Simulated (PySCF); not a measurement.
Al2(mu-F)2(OH)4 (Al₂F₂H₄O₄), SMILES [F][Al]([OH])[OH].[OH][Al]([OH])[F] (of the two monomers; the molecule is their bridged dimer), neutral, multiplicity 1.

Geometry optimised at B3LYP-D3(BJ)/def2-SVP. The isomer is the one that the SMILES or the coordinates give; other isomers of the formula were not compared. One conformer was computed; it need not be the lowest.

The numbers are results of B3LYP-D3(BJ)/def2-SVP run with PySCF, not measurements.

Frequencies are harmonic and unscaled.

```csv
mode,ν (cm⁻¹),IR (km/mol),moving atoms (share of kinetic energy)
1,40,2.2,"O 70 %, F 20 %, H 10 %"
2,84,44.5,"O 85 %, H 15 %"
3,116,0.0,"H 49 %, F 37 %, O 14 %"
4,168,0.0,"O 81 %, H 15 %"
5,186,0.0,"O 59 %, Al 32 %, H 9 %"
6,204,18.0,"H 37 %, O 31 %, F 20 %, Al 12 %"
7,216,379.9,"H 75 %, O 19 %"
8,220,0.0,"H 87 %, O 9 %"
9,221,66.4,"O 54 %, H 20 %, Al 15 %, F 10 %"
10,226,74.5,"H 70 %, O 22 %"
11,247,0.0,"H 45 %, F 38 %, O 17 %"
12,267,0.0,"Al 56 %, O 30 %, F 10 %"
13,317,63.7,"F 55 %, O 21 %, Al 14 %, H 10 %"
14,371,0.0,"Al 43 %, O 24 %, H 17 %, F 16 %"
15,460,0.0,"F 79 %, Al 18 %"
16,515,220.7,"H 62 %, O 26 %, F 12 %"
17,534,0.0,"H 69 %, O 16 %, F 14 %"
18,559,312.1,"H 55 %, F 29 %, Al 8 %"
19,568,0.0,"H 69 %, O 17 %, F 14 %"
20,577,244.3,"Al 51 %, F 46 %"
21,587,394.7,"H 32 %, O 32 %, F 25 %, Al 12 %"
22,589,0.0,"F 54 %, O 24 %, H 12 %, Al 10 %"
23,811,279.0,"O 55 %, Al 31 %, H 11 %"
24,854,0.0,"O 49 %, Al 42 %"
25,972,0.0,"Al 50 %, O 44 %"
26,986,297.7,"Al 52 %, O 42 %"
27,3946,230.3,H 94 %
28,3947,0.0,H 94 %
29,3949,178.6,H 94 %
30,3950,0.0,H 94 %
```
